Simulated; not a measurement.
Input for In(H)3(OMe2) (C₂H₉InO), SMILES COC.[InH3] (of its parts, which are bonded in the computed structure), neutral, multiplicity 1, B3LYP-D3(BJ)/def2-SVP.

Input:
```yaml
crystal:
  periodic: [false, false, false]
  atoms:
    - {symbol: In, position_ang: [0.81458173, -0.25655331, 0.42783587]}
    - {symbol: H, position_ang: [0.63845177, -1.93991341, 0.30057202]}
    - {symbol: H, position_ang: [1.90125764, 0.56841524, -0.58506501]}
    - {symbol: H, position_ang: [0.29579171, 0.49984715, 1.86330872]}
    - {symbol: C, position_ang: [-1.29559010, 1.42689900, -1.56002054]}
    - {symbol: O, position_ang: [-1.14182426, 0.22958336, -0.82782797]}
    - {symbol: C, position_ang: [-2.33168677, -0.19835613, -0.20024020]}
    - {symbol: H, position_ang: [-1.65065807, 2.24095852, -0.91859718]}
    - {symbol: H, position_ang: [-0.31179622, 1.67883906, -1.95567443]}
    - {symbol: H, position_ang: [-2.00115596, 1.27907140, -2.38574771]}
    - {symbol: H, position_ang: [-3.09565016, -0.43473941, -0.94949408]}
    - {symbol: H, position_ang: [-2.71490195, 0.56641277, 0.48471992]}
    - {symbol: H, position_ang: [-2.07758849, -1.09570317, 0.36620819]}
basis:
  gaussian:
    orbitals: def2-SVP
hamiltonian:
  xc: b3lyp
  dispersion: d3bj
relax: {f_tol: 0.002, max_steps: 200}
```

Log of the run:

```
WARN dft: RAYON_NUM_THREADS=1 ignored (pool sized by the plan → 1); use --threads N
Functional definition: B3LYP
integrals: 0.08 GiB planned
1326 factors; integrals over basis functions are off by at most 3.3e-4 eV
mean field: 0.52 GiB planned
mean field evaluation 1: about -9434.7337 eV, gradient 4.2e1 eV
mean field evaluation 2: about -9433.4682 eV, gradient 5.0e1 eV
mean field evaluation 4: about -9439.1148 eV, gradient 2.7e0 eV
mean field evaluation 8: about -9439.1522 eV, gradient 6.1e-2 eV
mean field evaluation 16: about -9439.1522 eV, gradient 3.0e-5 eV
mean field -9439.15218601 eV, -346.8824447487 hartree, gradient 3.0e-5 eV, S^2 0.000000; 0 other end points of the search recorded, 0 dependent functions left out
the calculation of the forces begins
reference -9439.15248131 eV, -346.8824556010 hartree; 25, 25 occupied and 88, 88 virtual orbitals, 1326 factors
relax step   1: F+E_penalty+E_count = -9439.57355270 eV  Δ(F+E_penalty+E_count) = +0.000e0 eV  max|allowed force component| = 5.900e-1 eV/Å  Δτ_max = 0.0000 Å  (24 SCF iters, accepted)
these checks for a lower state are left out or cut short: starts, cluster_reference, orbital_swaps, neighbouring_geometries, increment
integrals: 0.08 GiB planned
1326 factors; integrals over basis functions are off by at most 3.6e-4 eV
mean field: 0.52 GiB planned
[...]
mean field -9439.22531285 eV, -346.8851321104 hartree, gradient 1.2e-5 eV, S^2 0.000000; 0 other end points of the search recorded, 0 dependent functions left out
the calculation of the forces begins
reference -9439.22560745 eV, -346.8851429367 hartree; 25, 25 occupied and 88, 88 virtual orbitals, 1326 factors
relax step   8: F+E_penalty+E_count = -9439.64091061 eV  Δ(F+E_penalty+E_count) = -1.047e-3 eV  max|allowed force component| = 4.512e-2 eV/Å  Δτ_max = 0.0243 Å  (28 SCF iters, accepted)
these checks for a lower state are left out or cut short: starts, cluster_reference, orbital_swaps, neighbouring_geometries, increment
integrals: 0.08 GiB planned
1326 factors; integrals over basis functions are off by at most 3.5e-4 eV
mean field: 0.52 GiB planned
mean field -9439.22557850 eV, -346.8851418729 hartree, gradient 8.8e-6 eV, S^2 0.000000; 0 other end points of the search recorded, 0 dependent functions left out
the calculation of the forces begins
reference -9439.22587312 eV, -346.8851527002 hartree; 25, 25 occupied and 88, 88 virtual orbitals, 1326 factors
relax step   9: F+E_penalty+E_count = -9439.64144572 eV  Δ(F+E_penalty+E_count) = -5.351e-4 eV  max|allowed force component| = 6.582e-3 eV/Å  Δτ_max = 0.0212 Å  (22 SCF iters, accepted)
these checks for a lower state are left out or cut short: starts, cluster_reference, orbital_swaps, neighbouring_geometries, increment
integrals: 0.08 GiB planned
1326 factors; integrals over basis functions are off by at most 3.5e-4 eV
mean field: 0.52 GiB planned
mean field -9439.22540840 eV, -346.8851356220 hartree, gradient 1.2e-5 eV, S^2 0.000000; 0 other end points of the search recorded, 0 dependent functions left out
the calculation of the forces begins
reference -9439.22570268 eV, -346.8851464366 hartree; 25, 25 occupied and 88, 88 virtual orbitals, 1326 factors
relax step  10: F+E_penalty+E_count = -9439.64170152 eV  Δ(F+E_penalty+E_count) = -2.558e-4 eV  max|allowed force component| = 2.960e-2 eV/Å  Δτ_max = 0.0617 Å  (26 SCF iters, accepted)
these checks for a lower state are left out or cut short: starts, cluster_reference, orbital_swaps, neighbouring_geometries, increment
integrals: 0.08 GiB planned
1326 factors; integrals over basis functions are off by at most 3.4e-4 eV
mean field: 0.52 GiB planned
mean field -9439.22532328 eV, -346.8851324940 hartree, gradient 1.2e-5 eV, S^2 0.000000; 0 other end points of the search recorded, 0 dependent functions left out
the calculation of the forces begins
reference -9439.22561776 eV, -346.8851433158 hartree; 25, 25 occupied and 88, 88 virtual orbitals, 1326 factors
relax step  11: F+E_penalty+E_count = -9439.64167412 eV  Δ(F+E_penalty+E_count) = +2.740e-5 eV  max|allowed force component| = 3.591e-2 eV/Å  Δτ_max = 0.0730 Å  (27 SCF iters, rejected (line search))
these checks for a lower state are left out or cut short: starts, cluster_reference, orbital_swaps, neighbouring_geometries, increment
integrals: 0.08 GiB planned
1326 factors; integrals over basis functions are off by at most 3.4e-4 eV
mean field: 0.52 GiB planned
mean field -9439.22555846 eV, -346.8851411364 hartree, gradient 1.2e-5 eV, S^2 0.000000; 0 other end points of the search recorded, 0 dependent functions left out
the calculation of the forces begins
reference -9439.22585280 eV, -346.8851519531 hartree; 25, 25 occupied and 88, 88 virtual orbitals, 1326 factors
relax step  12: F+E_penalty+E_count = -9439.64193086 eV  Δ(F+E_penalty+E_count) = -2.293e-4 eV  max|allowed force component| = 8.808e-3 eV/Å  Δτ_max = 0.0357 Å  (28 SCF iters, accepted)
these checks for a lower state are left out or cut short: starts, cluster_reference, orbital_swaps, neighbouring_geometries, increment
integrals: 0.08 GiB planned
1326 factors; integrals over basis functions are off by at most 3.4e-4 eV
mean field: 0.52 GiB planned
mean field evaluation 96: about -9439.2255 eV, gradient 1.1e-4 eV
mean field -9439.22554620 eV, -346.8851406860 hartree, gradient 1.2e-5 eV, S^2 0.000000; 0 other end points of the search recorded, 0 dependent functions left out
the calculation of the forces begins
reference -9439.22584055 eV, -346.8851515032 hartree; 25, 25 occupied and 88, 88 virtual orbitals, 1326 factors
relax step  13: F+E_penalty+E_count = -9439.64200826 eV  Δ(F+E_penalty+E_count) = -7.740e-5 eV  max|allowed force component| = 1.082e-2 eV/Å  Δτ_max = 0.0380 Å  (28 SCF iters, accepted)
these checks for a lower state are left out or cut short: starts, cluster_reference, orbital_swaps, neighbouring_geometries, increment
integrals: 0.08 GiB planned
1326 factors; integrals over basis functions are off by at most 3.4e-4 eV
mean field: 0.52 GiB planned
mean field -9439.22550150 eV, -346.8851390432 hartree, gradient 2.4e-5 eV, S^2 0.000000; 0 other end points of the search recorded, 0 dependent functions left out
the calculation of the forces begins
reference -9439.22579575 eV, -346.8851498566 hartree; 25, 25 occupied and 88, 88 virtual orbitals, 1326 factors
relax step  14: F+E_penalty+E_count = -9439.64203870 eV  Δ(F+E_penalty+E_count) = -3.044e-5 eV  max|allowed force component| = 8.565e-3 eV/Å  Δτ_max = 0.0145 Å  (21 SCF iters, accepted)
these checks for a lower state are left out or cut short: starts, cluster_reference, orbital_swaps, neighbouring_geometries, increment
integrals: 0.08 GiB planned
1326 factors; integrals over basis functions are off by at most 3.4e-4 eV
mean field: 0.52 GiB planned
mean field -9439.22560994 eV, -346.8851430284 hartree, gradient 9.9e-6 eV, S^2 0.000000; 0 other end points of the search recorded, 0 dependent functions left out
the calculation of the forces begins
reference -9439.22590421 eV, -346.8851538426 hartree; 25, 25 occupied and 88, 88 virtual orbitals, 1326 factors
relax step  15: F+E_penalty+E_count = -9439.64205827 eV  Δ(F+E_penalty+E_count) = -1.957e-5 eV  max|allowed force component| = 1.045e-2 eV/Å  Δτ_max = 0.0095 Å  (21 SCF iters, accepted)
these checks for a lower state are left out or cut short: starts, cluster_reference, orbital_swaps, neighbouring_geometries, increment
integrals: 0.08 GiB planned
1326 factors; integrals over basis functions are off by at most 3.4e-4 eV
mean field: 0.52 GiB planned
mean field -9439.22566146 eV, -346.8851449216 hartree, gradient 5.4e-5 eV, S^2 0.000000; 0 other end points of the search recorded, 0 dependent functions left out
the calculation of the forces begins
reference -9439.22595575 eV, -346.8851557366 hartree; 25, 25 occupied and 88, 88 virtual orbitals, 1326 factors
relax step  16: F+E_penalty+E_count = -9439.64206980 eV  Δ(F+E_penalty+E_count) = -1.154e-5 eV  max|allowed force component| = 1.043e-2 eV/Å  Δτ_max = 0.0032 Å  (17 SCF iters, accepted)
these checks for a lower state are left out or cut short: starts, cluster_reference, orbital_swaps, neighbouring_geometries, increment
integrals: 0.08 GiB planned
1326 factors; integrals over basis functions are off by at most 3.4e-4 eV
mean field: 0.52 GiB planned
mean field -9439.22569034 eV, -346.8851459831 hartree, gradient 7.9e-5 eV, S^2 0.000000; 0 other end points of the search recorded, 0 dependent functions left out
the calculation of the forces begins
reference -9439.22598463 eV, -346.8851567981 hartree; 25, 25 occupied and 88, 88 virtual orbitals, 1326 factors
relax step  17: F+E_penalty+E_count = -9439.64207392 eV  Δ(F+E_penalty+E_count) = -4.122e-6 eV  max|allowed force component| = 8.097e-3 eV/Å  Δτ_max = 0.0038 Å  (19 SCF iters, accepted)
these checks for a lower state are left out or cut short: starts, cluster_reference, orbital_swaps, neighbouring_geometries, increment
integrals: 0.08 GiB planned
1326 factors; integrals over basis functions are off by at most 3.4e-4 eV
mean field: 0.52 GiB planned
mean field -9439.22574618 eV, -346.8851480351 hartree, gradient 7.0e-5 eV, S^2 0.000000; 0 other end points of the search recorded, 0 dependent functions left out
the calculation of the forces begins
reference -9439.22604049 eV, -346.8851588507 hartree; 25, 25 occupied and 88, 88 virtual orbitals, 1326 factors
relax step  18: F+E_penalty+E_count = -9439.64207680 eV  Δ(F+E_penalty+E_count) = -2.878e-6 eV  max|allowed force component| = 4.292e-3 eV/Å  Δτ_max = 0.0031 Å  (19 SCF iters, accepted)
these checks for a lower state are left out or cut short: starts, cluster_reference, orbital_swaps, neighbouring_geometries, increment
integrals: 0.08 GiB planned
1326 factors; integrals over basis functions are off by at most 3.4e-4 eV
mean field: 0.52 GiB planned
mean field -9439.22579462 eV, -346.8851498152 hartree, gradient 3.6e-5 eV, S^2 0.000000; 0 other end points of the search recorded, 0 dependent functions left out
the calculation of the forces begins
reference -9439.22608893 eV, -346.8851606311 hartree; 25, 25 occupied and 88, 88 virtual orbitals, 1326 factors
relax step  19: F+E_penalty+E_count = -9439.64207875 eV  Δ(F+E_penalty+E_count) = -1.943e-6 eV  max|allowed force component| = 1.901e-3 eV/Å  Δτ_max = 0.0012 Å  (19 SCF iters, accepted)
integrals: 0.08 GiB planned
1326 factors; integrals over basis functions are off by at most 3.4e-4 eV
mean field: 0.52 GiB planned
mean field evaluation 128: about -9439.2258 eV, gradient 3.6e-5 eV
mean field -9439.22579462 eV, -346.8851498152 hartree, gradient 3.6e-5 eV, S^2 0.000000; 1 other end points of the search recorded, 0 dependent functions left out
the calculation of the forces begins
reference -9439.22608893 eV, -346.8851606311 hartree; 25, 25 occupied and 88, 88 virtual orbitals, 1326 factors
Total energy: -9439.64237306 eV, -346.9004587906 hartree
Atom 0 at     0.861523    -0.215849     0.424444 Å, force    -0.001394    -0.000111    -0.001038 eV/Å
Atom 1 at     0.534235    -1.916949     0.635705 Å, force     0.000041    -0.000694     0.000686 eV/Å
Atom 2 at     1.923327     0.333251    -0.846934 Å, force     0.001238     0.000416    -0.000961 eV/Å
Atom 3 at     0.474931     0.883581     1.729794 Å, force     0.000003     0.000183     0.001170 eV/Å
Atom 4 at    -1.280243     1.472835    -1.452651 Å, force     0.000284    -0.000105    -0.000754 eV/Å
Atom 5 at    -1.153589     0.213304    -0.811903 Å, force    -0.001072    -0.000335     0.000676 eV/Å
Atom 6 at    -2.371112    -0.294110    -0.289109 Å, force     0.000466    -0.000316     0.000751 eV/Å
Atom 7 at    -1.627324     2.246133    -0.743822 Å, force    -0.000542     0.000421     0.000663 eV/Å
Atom 8 at    -0.289239     1.747621    -1.836227 Å, force     0.000013     0.000105    -0.000241 eV/Å
Atom 9 at    -1.992717     1.404526    -2.293206 Å, force     0.000350    -0.000367     0.000302 eV/Å
Atom 10 at    -3.114333    -0.412471    -1.096864 Å, force     0.000646    -0.000008     0.000731 eV/Å
Atom 11 at    -2.781038     0.377689     0.486594 Å, force     0.000543    -0.001089    -0.001245 eV/Å
Atom 12 at    -2.155190    -1.274799     0.154158 Å, force    -0.000577     0.001901    -0.000741 eV/Å
Dipole moment:    -0.726016     0.247645    -0.304022 e Å
```

The calculation finished and met its thresholds.

Cost: very roughly 80 core-seconds.
